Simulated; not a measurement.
trans-Ni(CN)2(AsMe3)2 (C₈H₁₈As₂N₂Ni) was relaxed with PBE-D4 (def2-SVP) in these states: neutral singlet, neutral triplet. The geometries follow in no particular order.

A:

```tsv
atom	x (Å)	y (Å)	z (Å)
Ni1	-0.002	0.003	0.001
C2	-1.034	1.500	0.543
N3	-1.686	2.368	1.012
As4	1.694	0.542	1.542
C5	3.327	-0.531	1.732
C6	2.400	2.273	0.983
C7	1.159	0.896	3.393
H8	4.069	-0.005	2.365
H9	3.750	-0.698	0.722
H10	3.078	-1.509	2.185
H11	2.792	2.169	-0.046
H12	1.557	2.990	0.972
H13	3.195	2.620	1.672
H14	0.273	1.559	3.356
H15	0.881	-0.054	3.889
H16	1.980	1.385	3.953
C17	1.035	0.338	-1.552
N18	1.688	0.404	-2.537
As19	-1.697	-1.007	-1.284
C20	-2.387	0.391	-2.458
C21	-1.161	-2.389	-2.565
C22	-3.339	-1.729	-0.487
H23	-3.180	-0.003	-3.123
H24	-1.537	0.777	-3.053
H25	-2.778	1.210	-1.825
H26	-0.270	-2.009	-3.101
H27	-0.892	-3.315	-2.023
H28	-1.978	-2.599	-3.282
H29	-3.099	-2.635	0.103
H30	-3.762	-0.961	0.188
H31	-4.077	-1.982	-1.274
```

B:

Cartesian coordinates in Å:
```
Ni 0.010 -0.003 0.005
C -0.564 -1.577 -0.764
N -0.922 -2.573 -1.291
As -1.168 -0.370 1.902
C -0.099 -0.276 3.533
C -2.538 0.986 2.216
C -2.135 -2.057 2.076
H -0.745 -0.380 4.426
H 0.417 0.703 3.534
H 0.656 -1.085 3.520
H -2.034 1.972 2.220
H -3.276 0.956 1.392
H -3.046 0.806 3.183
H -2.824 -2.157 1.217
H -1.405 -2.887 2.022
H -2.691 -2.093 3.032
C 0.568 1.579 0.766
N 0.898 2.590 1.284
As 1.183 0.364 -1.895
C 0.068 0.413 -3.497
C 2.253 1.992 -2.020
C 2.453 -1.061 -2.308
H 0.697 0.518 -4.403
H -0.634 1.266 -3.427
H -0.507 -0.532 -3.529
H 1.585 2.862 -1.879
H 2.988 1.993 -1.193
H 2.767 2.048 -2.998
H 3.212 -1.116 -1.505
H 1.885 -2.011 -2.339
H 2.946 -0.869 -3.280
```

Task: Judge from the bond lengths which geometry belongs to which state (an estimate).

Result: A is the neutral triplet (Ni1–As19 2.354 Å, Ni1–As4 2.354 Å, Ni1–C2 1.897 Å); B is the neutral singlet (Ni1–As19 2.263 Å, Ni1–As4 2.263 Å, Ni1–C2 1.843 Å).

The restricted singlet is unstable towards broken spin symmetry in Hartree–Fock (as tested in another run); at PBE-D4/def2-SVP this wasn't settled. At PBE0-D4/def2-SVP a singlet lies 1.08 eV below the neutral triplet. The name describes the singlet; other states may take another shape.

Of two timed runs behind this (PBE-D4/def2-SVP relaxation; inputs of 31 atoms), the shorter took 44 s of wall time and the longer 7.4 min, on 4 threads of Arm Neoverse V1. Launch command: `dft run in.yaml --threads 4 --pin off --events-out ev --progress --plain --max-ram 9574MiB`. The hosts were shared, so the times are rough. The program was a development build.
